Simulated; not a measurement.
# Which method gave which barrier?

Saddle point of CH$_{8}$ClF$_{3}$OSi$_{2}$, closed shell (CH₆F₂OSi₂ ([CH3][Si]([F])([F])[O][SiH3]) + HCl + HF → CH₃ClF₂Si ([CH3][Si]([F])([F])[Cl]) + SiH₄O ([OH][SiH3]) + HF (still joined by a long Si–O bond); bonds formed: Si1–Cl8, O2–H9, H7–F10; bonds broken: H7–Cl8, H9–F10; bonds weakened to dative contacts: Si1–O2), PBE0-D4/def2-TZVP structure:

```
atom    x (Å)    y (Å)    z (Å)
 Si1  -0.4985   0.7285   0.5534
  O2   0.5199  -0.0190  -0.6283
 Si3   0.1977   0.0494  -2.3189
  F4  -1.5478   1.1655  -0.6120
  F5   0.0153   2.1634   0.9636
  C6  -1.5478  -0.3001   1.6563
  H7   2.2465  -0.7293   1.0576
 Cl8   1.4313  -0.0164   2.2141
  H9   1.4666  -0.5353  -0.3634
 F10   2.4961  -1.0830   0.0435
 H11   0.1708   1.4574  -2.7510
 H12   1.3665  -0.6668  -2.8743
 H13  -1.0548  -0.6767  -2.5953
 H14  -1.2214  -1.3401   1.6270
 H15  -1.4505   0.0373   2.6885
 H16  -2.5900  -0.2349   1.3392
```

Basis: def2-TZVPP, with def2-QZVPP for the basis limit; cores frozen in the correlated methods. Extrapolation: Hartree–Fock as exp(−7.88 √X), correlation as X^−2.97. Four methods, as single points on the PBE0-D4 structures, gave these electronic barriers from the start structure: 0.700, 0.763, 1.083, 1.706 eV.

(1) The methods were, in alphabetical order, CCSD(T), HF, PBE-D4, r2SCAN-D4. Which gave which? (A judgement: the text doesn't fix the answer.)

The T1 diagnostic stays at or below 0.012.

Results:

(1) The calculation gives: PBE-D4 0.700; r2SCAN-D4 0.763; CCSD(T) 1.083; HF 1.706 eV. For comparison, CCSD(T) at an estimated basis limit (MP2 extrapolated from triple and quadruple zeta, plus CCSD(T) − MP2 in triple zeta) gives 1.030 eV.

Labels in which every atom is bracketed show which atoms are joined, not bond orders.

For scale, one of the runs: CCSD(T)/def2-TZVPP, 393 basis functions, launched by `dft run in.yaml --threads 4 --pin off --events-out ev --progress --plain --max-ram 66560MiB --backend cuda --devices 0, --max-vram 37GiB`. Hardware: 4 CPU threads of an AMD EPYC 7R13 and a share of one NVIDIA H100, shared host. Wall time 42 s; peak host memory 1.7 GiB.
